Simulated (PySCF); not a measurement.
Geometries of 2 isomers of C3H5ClSi, from PBE0-D3(BJ)/def2-SVP geometry optimisation, gas phase in PySCF 2.14.0. One conformer each, no zero-point energy, no frequencies.

Question: Which is lower in electronic energy at this level?
A.
```xyz
10
angstrom
Cl     3.824   -0.557    2.703
Si     3.158    0.016    0.829
C      1.324   -0.061    0.829
C      0.146    0.481    0.678
C      0.112   -0.944    1.082
H      3.715   -0.941   -0.165
H      3.632    1.400    0.556
H     -0.437    1.365    0.428
H     -0.154   -1.720    0.348
H     -0.140   -1.214    2.119
```
B.
```xyz
10
angstrom
C      0.509    1.215    1.509
C      1.942    1.072    1.341
C      3.147    0.952    1.197
Si     4.943    0.780    0.988
Cl     5.895    0.993    2.814
H      0.277    1.743    2.447
H      0.072    1.791    0.679
H      0.016    0.232    1.540
H      5.273   -0.569    0.455
H      5.459    1.841    0.082
```

Answer: B. That is `CC#C[SiH2]Cl`, 20.0 kcal/mol below the other.

```tsv
SMILES	atoms numbered as above	E (Eh)	relative (kcal/mol)	relative (kJ/mol)	dipole (D)
CC#C[SiH2]Cl	[CH3:1][C:2]#[C:3][SiH2:4][Cl:5]	-866.28221	0.0	0.0	2.79
Cl[SiH2]C1=CC1	[Cl:1][SiH2:2][C:3]1=[CH:4][CH2:5]1	-866.25035	20.0	83.7	1.87
```

As drawn, the lower has a C≡C bond, which the higher lacks; the higher has a three-membered ring and a C=C bond outside aromatic rings, which the lower lacks.

Run times: of two timed runs behind this (PBE0-D3(BJ)/def2-SVP geometry optimisation; inputs of 10 atoms), the shorter needed 17 s of wall time and the longer 51 s, on one thread of Arm Neoverse N1 (where recorded). Some hosts were shared, so the times are rough.
